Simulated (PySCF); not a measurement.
Exercise with solution: chemical shift, span and skew from a shielding tensor

Ga(H)2(OH)(PH3) (GaH6OP), SMILES P.[GaH2][OH] (of its parts, which are bonded in the computed structure), neutral, multiplicity 1. Atoms are numbered in the order given.

```xyz
9

Ga    -0.6053    -0.0475     0.6458
H     -0.0434    -0.9871     1.7791
H     -1.9776    -0.1994    -0.0971
O      0.0772     1.6406     0.5360
H      0.7704     1.8151     1.1846
P      1.0025    -0.6840    -1.4198
H      2.3671    -0.3652    -1.1920
H      0.7819     0.2101    -2.4984
H      1.2116    -1.8651    -2.1867
```

Coordinates come from a B3LYP-D3(BJ)/def2-SVP optimisation. The structure was generated by enumeration; whether it is a known compound was not checked.

GIAO shieldings from HF/pcSseg-1 (PySCF), non-relativistic, no solvent. The symmetric part of the tensor of P6 has the principal values 543.2, 548.6, 559.6 ppm. The same nucleus in PH3 has σ = 598.4 ppm at this level (PySCF, at its B3LYP-D3(BJ)/def2-TZVP geometry).

**Question.** Work out the isotropic shielding, the ³¹P shift against PH3, the span and the skew.

**Answer.** 
σ(iso) = (σ11 + σ22 + σ33)/3 = 550.5 ppm. δ = σ(ref) − σ(iso) = 598.4 − (550.5) = 47.9 ppm.
Span Ω = σ33 − σ11 = 16.4 ppm. Skew κ = 3(σ(iso) − σ22)/Ω = 0.34. Tumbling in solution averages the tensor to δ; in a static solid the shielding alone would spread this spin-1/2 line over Ω.
